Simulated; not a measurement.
Ionisation ladder of bromine, from Br to Br21+. Each ion is in the ground configuration listed by NIST, and IE = E(next ion) - E(this ion). Calculated with a radial shooting solver on a logarithmic mesh with Libxc functionals: scalar-relativistic Kohn-Sham, BLYP, spin-polarised, spherical densities, finite nucleus; open shells are filled with parallel spins first; Fermi nuclear charge, rms radius 4.1629 fm.

species      configuration  E (hartree)  IE, Delta-SCF (eV)  -e(HOMO) (eV)     HOMO  <r> HOMO (bohr)  IE, NIST (eV)       kind  error (eV)
Br       [Ar] 3d10 4s2 4p5  -2606.83597              11.775          7.342  4p down             2.13         11.814       exp.      -0.039
Br+      [Ar] 3d10 4s2 4p4  -2606.40327              21.354         16.403  4p down             1.99         21.591       exp.      -0.237
Br2+     [Ar] 3d10 4s2 4p3  -2605.61851              34.833         29.096    4p up             1.84          34.87       exp.      -0.038
Br3+     [Ar] 3d10 4s2 4p2  -2604.33844              46.761         40.700    4p up             1.76          47.78       exp.      -1.021
Br4+     [Ar] 3d10 4s2 4p1  -2602.62000              59.182         52.922    4p up             1.69          59.60       exp.      -0.413
Br5+         [Ar] 3d10 4s2  -2600.44510              88.255         81.200       4s             1.47          87.39       exp.      +0.865
Br6+         [Ar] 3d10 4s1  -2597.20178              104.64         97.223    4s up             1.42          103.0  semi-emp.        +1.6
Br7+             [Ar] 3d10  -2593.35618              192.47         175.80       3d            0.575          192.6       exp.        -0.1
Br8+              [Ar] 3d9  -2586.28286              227.06         209.51  3d down            0.558            224     theory        +3.1
Br9+              [Ar] 3d8  -2577.93870              263.33         244.96  3d down            0.541            261     theory        +2.3
Br10+             [Ar] 3d7  -2568.26156              301.19         282.05  3d down            0.527            301     theory        +0.2
Br11+             [Ar] 3d6  -2557.19319              340.52         320.67  3d down            0.513            338     theory        +2.5
Br12+             [Ar] 3d5  -2544.67923              393.58         372.20    3d up            0.494            393     theory        +0.6
Br13+             [Ar] 3d4  -2530.21545              437.45         415.33    3d up            0.483            436     theory        +1.4
Br14+             [Ar] 3d3  -2514.13958              482.75         459.93    3d up            0.472            481     theory        +1.7
Br15+             [Ar] 3d2  -2496.39893              529.40         505.93    3d up            0.462            530     theory        -0.6
Br16+             [Ar] 3d1  -2476.94402              577.28         553.22    3d up            0.452            577     theory        +0.3
Br17+                 [Ar]  -2455.72940              719.89         697.67       3p            0.484            716  semi-emp.        +3.6
Br18+         [Ne] 3s2 3p5  -2429.27390              764.76         742.47  3p down            0.478            761  semi-emp.        +3.8
Br19+         [Ne] 3s2 3p4  -2401.16937              809.57         787.37  3p down            0.472            810  semi-emp.        -0.2
Br20+         [Ne] 3s2 3p3  -2371.41829              869.48         845.78    3p up            0.465            870  semi-emp.        -0.5
Br21+         [Ne] 3s2 3p2  -2339.46558              917.28         893.53    3p up            0.460            921  semi-emp.        -3.5

Reference values: NIST Atomic Spectra Database (exp. = measured, semi-emp. = semi-empirical, theory = theoretical value adopted there). Errors are taken from the NIST values before rounding. The ionisation energy per charge of the ion left behind rises most, in proportion, at Br7+ ([Ar] 3d10), from 14.949 to 24.059 eV. Against the entries that are not theoretical the mean signed error is -0.1 % and the largest -2.1 %. Open shells are spherical and high-spin; term and fine-structure splittings are not resolved.

Run times: 23 timed runs behind this took 0.12 to 0.22 s of wall time each (median 0.16 s), on one thread (processor not recorded).
